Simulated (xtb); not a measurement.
Someone meant to run GFN2-xTB with ALPB(water) in xtb 6.7.1 on thionyl fluoride (F2OS), singlet, at a GFN2-xTB geometry.

Here is a job for xtb.
```
$ xtb mol.xyz --gfn 2 --chrg 0 --uhf 0 --alpb tfh --json

# file mol.xyz
4

O      1.36431422    -0.14953623    -0.37776966
S      0.20253837    -0.00630885     0.40783444
F     -0.66691673     1.26541662    -0.23549748
F     -0.90587522    -1.12127979    -0.15374626
```

The log (banner, timings and long lists left out):

```
   ID    Z sym.   atoms
    1    8 O      1
    2   16 S      2
    3    9 F      3, 4

           -------------------------------------------------
          |                Calculation Setup                |
           -------------------------------------------------

########################################################################
[ERROR] Program stopped due to fatal error
-2- Could not setup defaults
-1- solv_model_loadInternalParam: solvent: 'tfh' is not parametrized
########################################################################
```

Task: Diagnose this run.

Result: The solvent name `tfh` is not one that ALPB knows (it reads like a misspelt `thf`, and water was meant). The program stops before any SCF cycle: `-1- solv_model_loadInternalParam: solvent: 'tfh' is not parametrized`. Mend: a solvent from the ALPB list, here water as in the mended run.
```diff
-$ xtb mol.xyz --gfn 2 --chrg 0 --uhf 0 --alpb tfh --json
+$ xtb mol.xyz --gfn 2 --chrg 0 --uhf 0 --alpb water --json
```
The mended run converges to -16.83956 Eh.
